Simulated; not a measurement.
A set of 12 reactions (ligand exchange), with CCSD(T)/CBS values in kJ/mol:

| reaction | ΔE |
| --- | --- |
| `C[Si](C)(C)[Al]([F])[Cl]` + `N=C=O` → `O=C=[N][Al]([F])[Cl]` + `C[SiH](C)C` | -132.8 |
| `O[SiH](F)S[SiH2]Cl` + `CBO` → `CBO[SiH](O)F` + `S[SiH2]Cl` | -42.0 |
| `CC(=O)[SiH2]N` + NH₃ → `N[SiH2]N` + `CC=O` | -76.5 |
| `[PH2][SnH2][SH]` + `PBS` → `PBSP` + `[SH][SnH3]` | 41.1 |
| `C=N[SiH2]Cl` + `[OH][GeH3]` → `Cl[SiH2][O][GeH3]` + `C=N` | -72.9 |
| `B[SiH2]CS[SiH3]` + `[OH][GeH2][SiH3]` → `[SiH3][O][GeH2][SiH3]` + `B[SiH2]CS` | -49.0 |
| `C[Si](C)(C)[Al]([F])[Cl]` + H₂Se → `[F][Al]([Cl])[SeH]` + `C[SiH](C)C` | -115.1 |
| `[GeH3][NH][GeH3]` + `[SiH3][SeH]` → `[SiH3][Se][GeH3]` + `[NH2][GeH3]` | -55.6 |
| `F[SiH]([AlH2])[GeH3]` + `N=C[SeH]` → `[AlH2]/[N]=C\[SeH]` + `F[SiH2][GeH3]` | -100.1 |
| `B[SiH2]N[SiH3]` + `BC(O)O` → `BOC(B)O` + `[SiH3]N[SiH3]` | -146.2 |
| `N=C([SeH])[SiH2]Cl` + H–F → `F[SiH2]Cl` + `N=C[SeH]` | -132.1 |
| `F[SiH](Cl)[SiH2][SiH3]` + `NCF` → `FCN[SiH2][SiH3]` + `F[SiH2]Cl` | -35.0 |

Gas-phase electronic energies from the program, PBE0-D4/def2-TZVP geometries. CCSD(T)/CBS adds triple-zeta CCSD(T) − MP2 to the extrapolated MP2 energy (def2 sets, frozen cores). This one scheme is used for every species. DFT in def2-TZVPP. B3LYP here is the variant with VWN-RPA as its local correlation; programs differ in this. Elements past krypton have def2 core potentials. For Ge, Se, Sn outer-core shells are correlated without core-valence functions, which leaves a few kJ/mol of doubt a bond. Scalar relativity is left out up to krypton. Each species was taken in one conformer, which may not be the lowest. Close contacts that the SMILES don't draw, and that count in the energies: O···B 1.66 Å in `BC(O)O`; B···O 1.72 Å in `BOC(B)O`.

Question: Give the mean, mean absolute and largest difference (level minus CCSD(T)/CBS, kJ/mol) for: PBE-D4, r2SCAN-D4, B3LYP-D4, ωB97M-V, PBE, r2SCAN, PBE0, MP2/def2-TZVPP, SCS-MP2/def2-TZVPP, CCSD/def2-TZVPP, CCSD(T)/def2-TZVPP, HF/def2-QZVPP, MP2/def2-QZVPP, CCSD/CBS(def2). (Best estimate.)

Answer: The calculation gave: 
```csv
level,mean,mean absolute,largest
PBE-D4,12.5,14.5,29.0
r2SCAN-D4,1.0,4.3,7.1
B3LYP-D4,-0.4,3.6,8.0
ωB97M-V,-1.8,2.7,-7.5
PBE,10.4,12.3,25.6
r2SCAN,0.4,4.1,-8.9
PBE0,5.6,7.9,14.7
MP2/def2-TZVPP,-3.9,4.5,-13.1
SCS-MP2/def2-TZVPP,-6.2,7.0,-12.0
CCSD/def2-TZVPP,-3.5,4.4,-9.6
CCSD(T)/def2-TZVPP,-0.9,2.1,4.3
HF/def2-QZVPP,-18.6,19.5,-43.4
MP2/def2-QZVPP,-3.8,4.7,-13.1
CCSD/CBS(def2),-2.6,2.8,-6.8
```

The largest T1 diagnostic in the set is 0.018, for `N=C=O` (customary mark 0.02).

CCSD(T)/CBS is a level of theory with its own doubt, and the functionals carry their triple-zeta basis error, so these figures describe this set and don't rank the functionals.

Wall times of runs on species here (2 to 16 atoms): PBE-D4/def2-TZVPP single point (44 runs), 0.2 to 6 s each on 2 to 4 threads, plus one NVIDIA H100 GPU for 2 of the runs; r2SCAN-D4/def2-TZVPP single point (44 runs), 0.5 to 10 s each on 2 to 4 threads, plus one NVIDIA H100 GPU for 2 of the runs; MP2/def2-QZVPP single point (34 runs), 4.4 to 40 s each on 2 to 4 threads, plus one NVIDIA H100 GPU for 3 of the runs; PBE0-D4/def2-TZVP vibrational analysis (37 runs), 1.2 s to 7.6 min each on 2 to 4 threads, plus one NVIDIA H100 GPU for one of the runs. They ran on various AMD EPYC, Arm Neoverse and Intel Xeon processors (where recorded). Some hosts and some GPUs were shared, so the times are rough. The program was a development build.
